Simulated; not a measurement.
A set of 12 reactions (ligand exchange), with CCSD(T)/CBS values in kJ/mol:

```
                                                                        reaction      ΔE
                                           `NB[SeH]` + `OCO` → `OCOB[SeH]` + NH₃     2.4
                                    `NB1C[SiH2]1` + CH₃OH → `COB1C[SiH2]1` + NH₃    -7.5
                                   `[SH][Ge][Cl]` + CH₃OH → `C[O][Ge][SH]` + HCl    37.8
                                                `O[Si]F` + HBr → `O[Si]Br` + H–F    40.9
                             `N[SiH](F)C[SiH3]` + H₂S → `N[SiH](F)S` + `C[SiH3]`   -53.2
                   `[SiH3][O][ZnH]` + `O[SiH2]F` → `F[SiH2][O][ZnH]` + `O[SiH3]`    -6.6
                                 `N[Si](O)(Cl)Cl` + H–F → `O[Si](F)(Cl)Cl` + NH₃   -73.6
`O[Si@H](Cl)C[Si@H](O)Cl` + `[OH][GeH3]` → `O[SiH](Cl)[O][GeH3]` + `C[SiH](O)Cl`  -114.7
                 `C[CH](C)[Al]([CH3])[Br]` + HCl → `[CH3][Al]([Cl])[Br]` + `CCC`  -184.9
                               `C=C([SiH3])[SeH]` + PH₃ → `P[SeH]` + `C=C[SiH3]`   -46.9
          `C[O][Nb]([NH2])(=[S])[Cl]` + H–F → `[NH2][Nb]([F])(=[S])[Cl]` + CH₃OH    -6.3
                        `CO[SiH](N)[SiH3]` + CH₃NH₂ → `CN[SiH](N)[SiH3]` + CH₃OH    46.7
```

Computed with an electronic-structure code on PBE0-D4/def2-TZVP structures; ΔE is electronic, products minus reactants. CBS: MP2 limit from def2 TZ/QZ plus the TZ coupled-cluster correction, frozen cores. This one scheme is used for every species. DFT in def2-TZVPP. B3LYP here is the variant with VWN-RPA as its local correlation; programs differ in this. Elements past krypton have def2 core potentials. For Br, Ge, Nb, Se outer-core shells are correlated without core-valence functions, which leaves a few kJ/mol of doubt a bond. Scalar relativity is left out up to krypton. Each species was taken in one conformer, which may not be the lowest.

(1) Give the mean, mean absolute and largest difference (level minus CCSD(T)/CBS, kJ/mol) for: r2SCAN-D4, PBE0-D4, B3LYP-D4, ωB97X-V, ωB97M-V, B2PLYP, r2SCAN, B3LYP, SCS-MP2/def2-TZVPP, CCSD(T)/def2-TZVPP, HF/def2-QZVPP, MP2/def2-QZVPP, SCS-MP2/def2-QZVPP, HF/CBS(def2). (Estimate.)

The largest T1 diagnostic in the set is 0.023, for `[NH2][Nb]([F])(=[S])[Cl]` (customary mark 0.02).

CCSD(T)/CBS is a level of theory with its own doubt, and the functionals carry their triple-zeta basis error, so these figures describe this set and don't rank the functionals.

Answers

(1) The calculation gave: 
| level | mean | mean absolute | largest |
| --- | --- | --- | --- |
| r2SCAN-D4 | -1.7 | 3.1 | -13.3 |
| PBE0-D4 | 0.7 | 4.8 | 9.8 |
| B3LYP-D4 | -0.6 | 1.9 | -8.7 |
| ωB97X-V | -0.3 | 3.1 | -13.4 |
| ωB97M-V | 0.1 | 3.0 | -12.2 |
| B2PLYP | -1.7 | 4.2 | -9.0 |
| r2SCAN | -2.2 | 3.9 | -15.3 |
| B3LYP | -2.7 | 7.1 | -17.5 |
| SCS-MP2/def2-TZVPP | 0.1 | 2.6 | 6.6 |
| CCSD(T)/def2-TZVPP | 0.8 | 2.2 | 5.9 |
| HF/def2-QZVPP | -6.1 | 12.9 | -31.7 |
| MP2/def2-QZVPP | 0.7 | 2.0 | 6.8 |
| SCS-MP2/def2-QZVPP | -0.5 | 2.2 | -6.1 |
| HF/CBS(def2) | -6.1 | 12.9 | -32.0 |

Wall-clock times of runs on species here (2 to 16 atoms): PBE0-D4/def2-TZVPP single point (40 runs), 0.15 to 9.6 s each on 2 to 4 threads, plus one NVIDIA H100 GPU for 5 of the runs; r2SCAN-D4/def2-TZVPP single point (40 runs), 0.45 to 16 s each on 2 to 4 threads, plus one NVIDIA H100 GPU for 5 of the runs; wB97X-V/def2-TZVPP single point (40 runs), 0.4 to 21 s each on 2 to 4 threads, plus one NVIDIA H100 GPU for 5 of the runs; CCSD(T)/def2-QZVPP single point (11 runs), 0.75 to 87 s each on 2 to 4 threads, plus one NVIDIA H100 GPU for 3 of the runs; MP2/def2-QZVPP single point (26 runs), 4.3 to 44 s each on 2 to 4 threads, plus one NVIDIA H100 GPU for 5 of the runs; PBE0-D4/def2-TZVP vibrational analysis (30 runs), 1.2 s to 3.4 min each on 2 to 4 threads, plus one NVIDIA H100 GPU for 2 of the runs. They ran on various AMD EPYC, Arm Neoverse and Intel Xeon processors (where recorded). Some hosts and some GPUs were shared, and the program was a development build.
